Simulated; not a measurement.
A set of 12 reactions (redistribution), with CCSD(T)/CBS values in kJ/mol:

| reaction | ΔE |
| --- | --- |
| `[Cl][In]([Cl])[Cl]` + `[Cl][Ge]([Cl])([Cl])[I]` → `[Cl][In]([Cl])[I]` + `[Cl][Ge]([Cl])([Cl])[Cl]` | -24.0 |
| `C[S][Ge][Cl]` + `C[S][SnH2][CH3]` → `C[S][Ge][S]C` + `[CH3][SnH2][Cl]` | -21.0 |
| `[AlH2][NH][SiH2]Cl` + `O[SiH]([SiH3])O[SiH3]` → `O[SiH]([SiH3])[O][AlH2]` + `[SiH3]N[SiH2]Cl` | -7.3 |
| `C#C[SiH2][CH](F)[AlH2]` + `CBC=O` → `C#C[SiH2]C=O` + `CB[CH](F)[AlH2]` | -2.7 |
| `NB(S)[SiH2][SiH3]` + `CCO[SiH2]N` → `CCB(N)S` + `N[SiH2]O[SiH2][SiH3]` | -188.9 |
| `[AlH2][NH][SiH2]Cl` + `BB(C)OC` → `CO[B](C)[AlH2]` + `BN[SiH2]Cl` | -8.9 |
| `CB[SiH2]BC` + `S[SiH]1C[SiH2]1` → `CB[SiH]1C[SiH2]1` + `CB[SiH2]S` | -50.1 |
| `F[Si](F)(F)[SiH3]` + `N/C=[CH]/[SnH3]` → `F[Si](F)(F)[SnH3]` + `N/C=C/[SiH3]` | -40.7 |
| `FB1O[SiH2]1` + `[F][SnH]([Cl])[O]C(F)(F)F` → `ClB1O[SiH2]1` + `[F][SnH]([F])[O]C(F)(F)F` | 81.4 |
| `NC[SiH2]S[SiH3]` + `C#[C][SnH3]` → `C#C[SiH2]CN` + `[SiH3][S][SnH3]` | -26.1 |
| `C[CH2][Al]([SiH3])[Cl]` + `BCl` → `C[CH2][AlH][SiH3]` + `ClBCl` | 89.3 |
| `C[Se]B(C)F` + `BB` → `B[Se]C` + `BB(C)F` | -8.7 |

Gas-phase electronic energies from the program, PBE0-D4/def2-TZVP geometries. CBS: MP2 limit from def2 TZ/QZ plus the TZ coupled-cluster correction, frozen cores. This one scheme is used for every species. Double bonds are as drawn, so ΔE can hold a change between cis and trans. DFT in def2-TZVPP. B3LYP here is the variant with VWN-RPA as its local correlation; programs differ in this. Elements past krypton have def2 core potentials. For Ge, I, In, Se, Sn outer-core shells are correlated without core-valence functions, which leaves a few kJ/mol of doubt a bond. Scalar relativity is left out up to krypton. One conformer a species, not always the lowest.

Q: Give the mean, mean absolute and largest difference (level minus CCSD(T)/CBS, kJ/mol) for: PBE-D4, r2SCAN-D4, B3LYP-D4, ωB97X-V, ωB97M-V, PBE, r2SCAN, PBE0, CCSD/def2-TZVPP, CCSD(T)/def2-TZVPP, HF/def2-QZVPP, MP2/def2-QZVPP, HF/CBS(def2), MP2/CBS(def2). (Best estimate.)

A: the program gave:
```
             level  mean  mean absolute  largest
            PBE-D4  -1.2            7.7     24.4
         r2SCAN-D4  -0.2            2.7      7.4
          B3LYP-D4   1.3            3.8      7.4
           ωB97X-V   2.4            3.7     12.6
           ωB97M-V   0.2            2.7     -8.1
               PBE  -1.4            7.6     27.9
            r2SCAN  -0.4            2.8      6.7
              PBE0  -0.5            4.2     16.7
   CCSD/def2-TZVPP   1.9            2.5      9.8
CCSD(T)/def2-TZVPP   0.6            1.9      7.3
     HF/def2-QZVPP   7.2           12.7     54.8
    MP2/def2-QZVPP  -1.8            2.8    -10.5
      HF/CBS(def2)   7.2           12.7     54.8
     MP2/CBS(def2)  -1.9            3.0    -10.6
```

The largest T1 diagnostic in the set is 0.016, for `CBC=O` (customary mark 0.02).

CCSD(T)/CBS is a level of theory with its own doubt, and the functionals carry their triple-zeta basis error, so these figures describe this set and don't rank the functionals.

Wall-clock times of runs on species here (4 to 15 atoms): PBE-D4/def2-TZVPP single point (47 runs), 0.6 to 7.5 s each on 2 to 4 threads, plus one NVIDIA H100 GPU for 5 of the runs; B3LYP-D4/def2-TZVPP single point (47 runs), 0.7 to 16 s each on 2 to 4 threads, plus one NVIDIA H100 GPU for 5 of the runs; B97M-V/def2-TZVPP single point (31 runs), 1.7 to 22 s each on 2 to 4 threads, plus one NVIDIA H100 GPU for one of the runs; wB97M-V/def2-TZVPP single point (47 runs), 1.9 to 29 s each on 2 to 4 threads, plus one NVIDIA H100 GPU for 5 of the runs; PBE0-D4/def2-TZVP relaxation (47 runs), 2.6 s to 3.2 min each on 2 to 4 threads, plus one NVIDIA H100 GPU for 6 of the runs; PBE0-D4/def2-TZVP vibrational analysis (31 runs), 3.1 s to 5.4 min each on 2 to 4 threads, plus one NVIDIA H100 GPU for 2 of the runs. They ran on various AMD EPYC, Arm Neoverse and Intel Xeon processors (where recorded). Some hosts and some GPUs were shared, so the times are rough. The program was a development build.
